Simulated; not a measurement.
Two isomers of C2H6GeO: A = `O=C[CH2][GeH3]`, B = `C=[CH][GeH2][OH]`.

Calculated with an electronic-structure code (gas phase, PBE0-D4/def2-TZVP geometries, no zero-point term in ΔE). CCSD(T)/CBS adds triple-zeta CCSD(T) − MP2 to the extrapolated MP2 energy (def2 sets, frozen cores). Functionals use def2-TZVPP. For Ge outer-core shells are correlated without core-valence functions, which leaves a few kJ/mol of doubt a bond. Scalar relativity is left out up to krypton. One conformer a species, not always the lowest.

Problem. Which isomer does CCSD(T)/CBS put lower? Give the gap. (Estimate.)

Solution. Computed: B, by 10.8 kcal/mol.

Problem. Give E(B) − E(A) in kcal/mol with MP2/def2-TZVPP, CCSD(T)/def2-TZVPP, PBE0-D4, PBE-D4, r2SCAN-D4, HF/def2-TZVPP, CCSD/def2-TZVPP. (An estimate is asked.)

Solution. The program gave: MP2/def2-TZVPP -10.7, CCSD(T)/def2-TZVPP -10.1, PBE0-D4 -6.6, PBE-D4 -5.3, r2SCAN-D4 -7.2, HF/def2-TZVPP -9.6, CCSD/def2-TZVPP -10.3. None reverses the order clearly.

Largest T1 diagnostic: 0.013.

From PBE to PBE0 (25 % exact exchange), in def2-TZVPP and without D4, E(B) − E(A) moves by −1.3 kcal/mol.

Wall times of runs on species here (10 atoms): PBE-D4/def2-TZVPP single point (2 runs), 1.8 to 1.9 s each; CCSD(T)/def2-TZVPP single point (2 runs), 1.7 to 1.8 min each. They ran on 4 threads of Arm Neoverse V2. The hosts were shared with other jobs. The program was a development build.
